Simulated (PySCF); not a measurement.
## SnEt(OMe)3: 2 charge schemes on one density

Species: SnEt(OMe)3, C5H14O3Sn.
Cartesian coordinates in Å at the PBE0-D3(BJ)/def2-SVP level; atoms count from 1:
```
atom  x, y, z in Å
Sn1   -0.1055   -0.1104    0.2644
C2    -0.0276   -0.1077    2.3982
C3     0.3030    1.2776    2.9363
H4     0.7289   -0.8552    2.6816
H5    -1.0039   -0.4726    2.7515
H6     0.3401    1.2688    4.0375
H7     1.2811    1.6290    2.5748
H8    -0.4494    2.0216    2.6343
O9     1.7277    0.2196   -0.4125
C10    1.9338    0.6914   -1.7154
H11    1.8476   -0.1114   -2.4737
H12    2.9543    1.1051   -1.7876
H13    1.2278    1.4944   -1.9994
O14   -1.2445    1.3380   -0.4447
C15   -2.2364    1.1328   -1.4143
H16   -2.0668    0.2322   -2.0310
H17   -2.2688    2.0064   -2.0889
H18   -3.2371    1.0318   -0.9533
O19   -0.7854   -1.7105   -0.6955
C20    0.0614   -2.7834   -0.9983
H21    1.0348   -2.4652   -1.4181
H22   -0.4326   -3.4222   -1.7503
H23    0.2746   -3.4205   -0.1174
```

Density: PBE0/pcSseg-1 (def2-TZVP on Sn) (PySCF); schemes: Mulliken and ESP-fitted. One conformer (not necessarily the lowest) at the PBE0-D3(BJ)/def2-SVP geometry, without solvent, vibrations or thermal averaging. Atoms past krypton carry effective core potentials; spin–orbit coupling is left out.

**Question.** At which atom do the 2 schemes differ most?

**Answer.** At O14: from -0.684 (Mulliken) to -0.433 e (ESP-fitted), 0.251 e apart.

**Question.** Which atoms carry the lowest charge in the Mulliken and ESP-fitted schemes?

**Answer.** All schemes pick atoms of one kind: Mulliken O14 (-0.684); ESP-fitted O9 (-0.502).

**Question.** Tabulate the Mulliken and ESP-fitted charges.

**Answer.** In e:

```
atom                     environment  Mulliken  ESP-fitted
 Sn1         tin bonded to C and 3 O    +1.186      +1.015
  C2  carbon bonded to C, Sn and 2 H    -0.478      -0.243
  C3      carbon bonded to C and 3 H    -0.289      -0.135
  H4                  hydrogen on C2    +0.170      +0.090
  H5                  hydrogen on C2    +0.172      +0.091
  H6                  hydrogen on C3    +0.131      +0.066
  H7                  hydrogen on C3    +0.144      +0.058
  H8                  hydrogen on C3    +0.148      +0.047
  O9       oxygen bonded to C and Sn    -0.676      -0.502
 C10      carbon bonded to O and 3 H    -0.025      -0.026
 H11                 hydrogen on C10    +0.091      +0.060
 H12                 hydrogen on C10    +0.111      +0.072
 H13                 hydrogen on C10    +0.104      +0.062
 O14       oxygen bonded to C and Sn    -0.684      -0.433
 C15      carbon bonded to O and 3 H    -0.019      -0.156
 H16                 hydrogen on C15    +0.111      +0.096
 H17                 hydrogen on C15    +0.104      +0.099
 H18                 hydrogen on C15    +0.096      +0.083
 O19       oxygen bonded to C and Sn    -0.677      -0.490
 C20      carbon bonded to O and 3 H    -0.027      -0.050
 H21                 hydrogen on C20    +0.103      +0.068
 H22                 hydrogen on C20    +0.113      +0.089
 H23                 hydrogen on C20    +0.092      +0.043
```

Mean size of the charges over all atoms: Mulliken 0.250 e, ESP-fitted 0.177 e. Each set sums to the total charge, 0, to within 0.001 e. The Mulliken scheme counts on each atom the diagonal of the density matrix times the overlap matrix over that atom's basis functions.

**Question.** Sum the charges by element, for elements with more than one atom.

**Answer.** 
```tsv
element	atoms	Mulliken	ESP-fitted
C	5	-0.839	-0.611
H	14	+1.691	+1.022
O	3	-2.037	-1.425
```

**Question.** How many electrons does the ESP-fitted scheme count on C10?

**Answer.** Z − q = 6 − (-0.026) = 6.026.

Run time: the PBE0/pcSseg-1 Sn:def2-TZVP NMR shielding run behind this (23 atoms in its input) took 2.5 min of wall time on one thread of Arm Neoverse N1, with a peak memory of 1.5 GiB. The host was shared, so the time is rough.
